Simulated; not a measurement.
Results of a calculation; reference values are marked as such.
All-electron atom: Sc4+ in [He] 2s2 2p5 3s2 3p5 4s1 (not the ground configuration). Code: a radial shooting solver on a logarithmic mesh with Libxc functionals. Model: Dirac Kohn-Sham, SOGGA, spin-unpolarised, spherical densities, finite nucleus; open shells fill j = l - 1/2 first; Fermi nuclear charge, rms radius 3.5459 fm.

X-ray form factor f0, the Fourier transform of the density (f0(0) = 17):

sin(theta)/lambda (1/angstrom)  f0 (electrons)
0.05                                    16.725
0.1                                     15.975
0.15                                    14.934
0.2                                     13.783
0.25                                    12.645
0.3                                     11.575
0.4                                      9.702
0.5                                      8.236
0.6                                      7.179
0.8                                      5.922
1                                        5.099
1.25                                     4.139
1.5                                      3.264
2                                        2.084

The run behind this took 0.06 s (wall time) on one thread (processor not recorded).
